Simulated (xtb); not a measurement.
xtb input (GFN1-xTB):

```bash
xtb mol.xyz --gfn 1 --sp --chrg 0 --uhf 1
```
mol.xyz:
```
10

C      0.02803258    -0.36087349    -1.19250883
C     -1.18393448    -0.42250107    -0.34181867
Cl    -1.94988616     1.04172154     0.11918205
C      1.26030809     0.22910687    -0.50696954
Cl     1.80783776    -0.79414765     0.87543571
H      0.26158313    -1.36809943    -1.54394359
H     -0.16879428     0.25968758    -2.07500207
H     -1.45163473    -1.28071533     0.25334507
H      2.09822943     0.29217300    -1.19698603
H      1.04900194     1.21380418    -0.09813327
```

End of the output:

```
         :::::::::::::::::::::::::::::::::::::::::::::::::::::
         ::                     SUMMARY                     ::
         :::::::::::::::::::::::::::::::::::::::::::::::::::::
         :: total energy             -17.467350448154 Eh    ::
         :: gradient norm              0.024990722886 Eh/a0 ::
         :: HOMO-LUMO gap              3.808222223962 eV    ::
         ::.................................................::
         :: SCC energy               -17.591158151630 Eh    ::
         :: -> electrostatic           0.004608989411 Eh    ::
         :: repulsion energy           0.127826343813 Eh    ::
         :: dispersion energy         -0.004018640338 Eh    ::
         :: halogen bond corr.         0.000000000000 Eh    ::
         :: add. restraining           0.000000000000 Eh    ::
         :: total charge               0.000000000000 e     ::
         :::::::::::::::::::::::::::::::::::::::::::::::::::::

           -------------------------------------------------
          |                Property Printout                |
           -------------------------------------------------

    * Orbital Energies and Occupations

         #    Occupation            Energy/Eh            Energy/eV
      -------------------------------------------------------------
         1        2.0000           -0.9152474             -24.9051
       ...           ...                  ...                  ...
         4        2.0000           -0.6457338             -17.5713
         5        2.0000           -0.6152257             -16.7411
         6        2.0000           -0.5831651             -15.8687
         7        2.0000           -0.5678692             -15.4525
         8        2.0000           -0.5450077             -14.8304
         9        2.0000           -0.5386683             -14.6579
        10        2.0000           -0.5180508             -14.0969
        11        2.0000           -0.5002953             -13.6137
        12        2.0000           -0.4896734             -13.3247
        13        2.0000           -0.4613171             -12.5531
        14        2.0000           -0.4564859             -12.4216
        15        2.0000           -0.4543913             -12.3646
        16        1.0000           -0.3505058              -9.5377 (HOMO)
        17                         -0.2105562              -5.7295 (LUMO)
        18                         -0.1823878              -4.9630
Note: The following floating-point exceptions are signalling: IEEE_DENORMAL
normal termination of xtb
        19                         -0.1260330              -3.4295
        20                         -0.1178083              -3.2057
        21                         -0.0959037              -2.6097
        22                         -0.0833758              -2.2688
        23                         -0.0724608              -1.9718
        24                         -0.0451074              -1.2274
        25                         -0.0435901              -1.1861
        26                         -0.0431149              -1.1732
        27                         -0.0387989              -1.0558
       ...                                ...                  ...
        40                          0.4068051              11.0697
      -------------------------------------------------------------
                  HL-Gap            0.1399496 Eh            3.8082 eV
             Fermi-level           -0.3414898 Eh           -9.2924 eV

  Mulliken/CM5 charges         n(s)   n(p)   n(d)
     1C    -0.04481 -0.14857   1.030  3.015  0.000
     2C     0.00703 -0.05086   1.075  2.918  0.000
     3Cl   -0.07052 -0.07579   1.943  5.117  0.011
     4C     0.07177 -0.03210   1.050  2.879  0.000
     5Cl   -0.16664 -0.17552   1.953  5.228 -0.015
     6H     0.04314  0.09911   0.957  0.000  0.000
     7H     0.04350  0.09901   0.956  0.000  0.000
     8H     0.03949  0.09553   0.961  0.000  0.000
     9H     0.03844  0.09383   0.962  0.000  0.000
    10H     0.03859  0.09535   0.961  0.000  0.000

Wiberg/Mayer (AO) data.
largest (>0.10) Wiberg bond orders for each atom

 ---------------------------------------------------------------------------
     #   Z sym  total        # sym  WBO       # sym  WBO       # sym  WBO
 ---------------------------------------------------------------------------
     1   6 C    3.996 --     2 C    1.068     4 C    0.979     6 H    0.969
                             7 H    0.956
     2   6 C    3.343 --     3 Cl   1.212     1 C    1.068     8 H    0.985
     3  17 Cl   1.283 --     2 C    1.212
     4   6 C    3.947 --    10 H    0.987     9 H    0.987     1 C    0.979
                             5 Cl   0.937
     5  17 Cl   1.001 --     4 C    0.937
     6   1 H    1.012 --     1 C    0.969
     7   1 H    1.012 --     1 C    0.956
     8   1 H    1.011 --     2 C    0.985
     9   1 H    1.016 --     4 C    0.987
    10   1 H    1.021 --     4 C    0.987
 ---------------------------------------------------------------------------

Topologies differ in total number of bonds
Writing topology from bond orders to xtbtopo.mol

 dipole moment from electron density (au)
     X       Y       Z
   0.0732   0.1074  -0.7314  total (Debye):    1.888

           -------------------------------------------------
          | TOTAL ENERGY              -17.467350448154 Eh   |
          | GRADIENT NORM               0.024990722886 Eh/α |
          | HOMO-LUMO GAP               3.808222223962 eV   |
           -------------------------------------------------

------------------------------------------------------------------------
------------------------------------------------------------------------
 total:
 SCF:
```
